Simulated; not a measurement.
Ac67+, configuration [Ar] 3d4.

Method: scalar-relativistic Kohn-Sham, PBEsol, spin-polarised, spherical densities, finite nucleus; open shells are filled with parallel spins first (spin-orbit coupling, left out, can overturn this in heavy ions); Fermi nuclear charge, rms radius 5.6697 fm; computed with a radial shooting solver on a logarithmic mesh with Libxc functionals.

Energy parts (eV):
total: -568327.71
kinetic: 676845.95
electron-nucleus: -1305044.05
Hartree: 66675.81
exchange-correlation: -6805.42

Orbitals (lengths in bohr, moments of r in powers of bohr):
orbital  occ.  eigenvalue (eV)      <r>      <r^2>
1s up       1        -112041.1  0.01433  0.0002873
1s down     1        -112040.6  0.01433  0.0002873
2s up       1        -24722.51  0.05993   0.004266
2s down     1        -24697.56  0.05988   0.004260
2p up       3        -21584.50  0.05526   0.003735
2p down     3        -21563.40  0.05521   0.003728
3s up       1        -9397.301   0.1487    0.02525
3s down     1        -9367.133   0.1489    0.02532
3p up       3        -8498.393   0.1500    0.02603
3p down     3        -8468.754   0.1502    0.02612
3d up       4        -7789.099   0.1342    0.02080
3d down     0        -7751.587   0.1344    0.02090
4s up       0        -4844.606   0.2844    0.09111
4s down     0        -4833.693   0.2849    0.09141
4p up       0        -4490.730   0.2923    0.09692
4p down     0        -4480.192   0.2928    0.09727

The highest occupied level is 3d up at -7789.1 eV. Summed over all electrons, <r^2> = 0.3217 bohr^2, which gives a Langevin (diamagnetic) susceptibility term of -0.255 x 10^-6 cm^3/mol.

The run behind this took 0.15 s of wall time on one thread (processor not recorded).
